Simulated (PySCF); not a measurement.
A side-by-side comparison of computed properties.

First species: sulfonium, H₃S (charge +1).
SMILES: `[SH3+]`

Second species: C5H7FOSi.
SMILES with atom numbers: `[CH:1]#[C:2][C@@H:3]1[CH2:4][CH2:5][O:6][Si@H:7]1[F:8]` (hydrogens: H9 on C1; H10 on C3; H11, H12 on C4; H13, H14 on C5; H15 on Si7)

Levels: B3LYP/def2-SVPD for HOMO energy, LUMO energy, HOMO–LUMO gap and static isotropic polarisability; TDDFT B3LYP/def2-SVPD for lowest singlet excitation; TDA B3LYP/def2-SVPD for lowest triplet excitation (Tamm–Dancoff). Geometries: GFN2-xTB. Each species is one conformer at its optimised geometry, gas phase, non-relativistic unless stated; the electronic structure was computed with PySCF and density fitting.

```
                                property  column X   column Y
                             HOMO energy  -7.44 eV  -17.98 eV
                             LUMO energy   0.14 eV   -7.24 eV
                           HOMO–LUMO gap   7.58 eV   10.74 eV
               lowest singlet excitation   6.32 eV    9.69 eV
lowest triplet excitation (Tamm–Dancoff)   5.46 eV    8.06 eV
         static isotropic polarisability   80.0 au    17.7 au
```

Problem. Which column belongs to which species?

Solution. Column X is the second species and column Y the first. The first has 4 atoms and 18 electrons, the second 15 and 68; their charges are +1 and 0, their HOMO energies -17.98 eV and -7.44 eV.

Problem. How does each property change from the first species to the second?

Solution. HOMO energy +10.54 eV; LUMO energy +7.38 eV; HOMO–LUMO gap -3.16 eV; lowest singlet excitation -3.37 eV; lowest triplet excitation (Tamm–Dancoff) -2.60 eV; static isotropic polarisability +62.3 au.

On the first: In wavenumbers S1 is 78100 cm⁻¹ (1 eV = 8065.54 cm⁻¹). The principal polarisabilities are 16.9, 18.0 and 18.0 au; their mean is the isotropic value.

On the second: The vertical singlet–triplet gap S1 − T1 is 0.86 eV (TDDFT singlet less Tamm–Dancoff triplet). S1 lies 1.26 eV below the HOMO–LUMO gap; its leading configuration is HOMO→LUMO, weight 0.69.

Time and hardware: of two timed runs behind this (TDDFT B3LYP/def2-SVPD; inputs of 4 to 15 atoms), the shorter took 0.9 s of wall time and the longer 78 s, on one thread of Arm Neoverse N1 (where recorded). Some hosts were shared with other jobs, which can slow a run.
